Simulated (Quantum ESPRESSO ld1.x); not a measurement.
Species: Rh II. Configuration: [Kr] 4d(up 4, down 4) 5s(up 0, down 0) (spins set by hand, not the high-spin state). Calculated with ld1.x of Quantum ESPRESSO 7.5: scalar-relativistic Kohn-Sham, LDA (Slater exchange, Perdew-Zunger correlation), spin-polarised, spherical densities, point nucleus.

X-ray form factor f0, the Fourier transform of the density (f0(0) = 44):

sin(theta)/lambda (1/angstrom),f0 (electrons)
0.05,43.336
0.1,41.521
0.15,38.975
0.2,36.137
0.25,33.326
0.3,30.724
0.4,26.397
0.5,23.189
0.6,20.803
0.8,17.303
1,14.415
1.25,11.281
1.5,8.887
2,6.264

Cost: the run behind this took 0.86 s (wall time) on one thread (processor not recorded).
